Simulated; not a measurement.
# Relative stability

The two ends of one reaction step of C2H4BrCl, singlet (PBE0-D4/def2-TZVP).

A:

```xyz
8
angstrom
Br -2.7853 1.1255 -0.2713
C 0.3780 -0.9192 -0.0650
H -0.0061 -1.5998 0.6854
H 0.2906 -1.1981 -1.1078
C 0.9549 0.2101 0.3148
Cl 1.6042 1.3574 -0.7828
H 1.0606 0.5058 1.3514
H -1.4970 0.5184 -0.1248
```

B:

```csv
atom,x (Å),y (Å),z (Å)
Br1,-1.9957,-0.0938,-1.0017
C2,-0.3658,-0.6506,-0.1126
H3,-0.6788,-1.2353,0.7522
H4,0.1673,-1.2892,-0.8137
C5,0.4776,0.5093,0.3354
Cl6,1.1827,1.4089,-1.0234
H7,1.3112,0.1346,0.9328
H8,-0.0986,1.2159,0.9309
```

Computed with an electronic-structure code (basis: def2-TZVPP); correlated methods freeze the cores. Filled d shells of the heavier atoms are correlated. The def2 sets are not built for correlating such inner shells, so the correlated values are less sure here. B3LYP uses VWN-RPA correlation.

Problem. Which structure is lower at CCSD(T), and by how much? (To be estimated.)

Solution. The calculation gives: B, by 75.3 kJ/mol (electronic energy, against the other). By their contacts, A is a complex of C₂H₃Cl (C=CCl) + HBr and B is C₂H₄BrCl (ClCCBr).

All methods give the same order:

```json
{"method": "SPW92", "E(B) − E(A) (kJ/mol)": "-91.8"}
{"method": "PBE-D4", "E(B) − E(A) (kJ/mol)": "-73.7"}
{"method": "BLYP-D4", "E(B) − E(A) (kJ/mol)": "-56.8"}
{"method": "r2SCAN-D4", "E(B) − E(A) (kJ/mol)": "-76.5"}
{"method": "B97M-V", "E(B) − E(A) (kJ/mol)": "-71.7"}
{"method": "PBE0-D4", "E(B) − E(A) (kJ/mol)": "-85.5"}
{"method": "B3LYP-D4", "E(B) − E(A) (kJ/mol)": "-67.6"}
{"method": "r2SCAN0-D4", "E(B) − E(A) (kJ/mol)": "-85.7"}
{"method": "BHLYP-D4", "E(B) − E(A) (kJ/mol)": "-80.0"}
{"method": "CAM-B3LYP-D4", "E(B) − E(A) (kJ/mol)": "-74.6"}
{"method": "wB97X-V", "E(B) − E(A) (kJ/mol)": "-87.9"}
{"method": "wB97M-V", "E(B) − E(A) (kJ/mol)": "-79.3"}
{"method": "B2PLYP", "E(B) − E(A) (kJ/mol)": "-70.7"}
{"method": "PBE-QIDH", "E(B) − E(A) (kJ/mol)": "-92.2"}
{"method": "RPA on PBE", "E(B) − E(A) (kJ/mol)": "-76.7"}
{"method": "HF", "E(B) − E(A) (kJ/mol)": "-71.4"}
{"method": "MP2", "E(B) − E(A) (kJ/mol)": "-83.1"}
{"method": "CCSD", "E(B) − E(A) (kJ/mol)": "-77.1"}
{"method": "CCSD(T)", "E(B) − E(A) (kJ/mol)": "-75.3"}
```

No T1 diagnostic of these runs exceeds 0.009.

For scale, one of the runs: CCSD(T)/def2-TZVPP, 208 basis functions, launched by `dft run in.yaml --threads 4 --pin off --events-out ev --progress --plain --max-ram 9574MiB`. The run took 61 s on 4 CPU threads of a Oxide Virtual Turin-like (shared host), with 2.8 GiB of host memory at its peak.
